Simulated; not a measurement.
Problem. All-electron atom: Md LXXXVII in [Ne] 3s2 3p2.75 4f0.25 (fractional occupations, a model configuration). All-electron calculation, scalar-relativistic Kohn-Sham, exchange-only r2SCAN, spin-polarised, spherical densities, finite nucleus; open shells are filled with parallel spins first (spin-orbit coupling, left out, can overturn this in heavy ions); meta-GGA in the generalised Kohn-Sham scheme; Fermi nuclear charge, rms radius 5.89 fm (estimated from 0.836 A^(1/3) + 0.57 fm). Program: a radial shooting solver on a logarithmic mesh with Libxc functionals. Some entries of the table are withheld. Estimate them.

orbital,occ.,eigenvalue (hartree),<r> (bohr),<r^2> (bohr^2)
1s up,1,-5698.093,0.01180,0.0001986
1s down,1,-5697.177,0.01180,0.0001985
2s up,1,-1351.762,0.04905,0.002874
2s down,1,-1351.355,0.04904,0.002872
2p up,3,-1143.270,0.04689,0.002696
2p down,3,-1142.539,0.04689,0.002695
3s up,1,-540.3218,0.1207,0.01668
3s down,1,-537.6589,0.1208,0.01670
3p up,2.75,(1),0.1242,0.01789
3p down,0,(2),0.1243,0.01791
4f up,0.25,-238.4240,0.2005,(3)
4f down,0,-235.2216,0.1994,(4)

Solution. 
(1) 3p up eigenvalue (hartree): -480.5906
(2) 3p down eigenvalue (hartree): -477.9584
(3) 4f up <r^2> (bohr^2): 0.04482
(4) 4f down <r^2> (bohr^2): 0.04437

Cost: the run behind this took 0.1 s of wall time on one thread (processor not recorded).
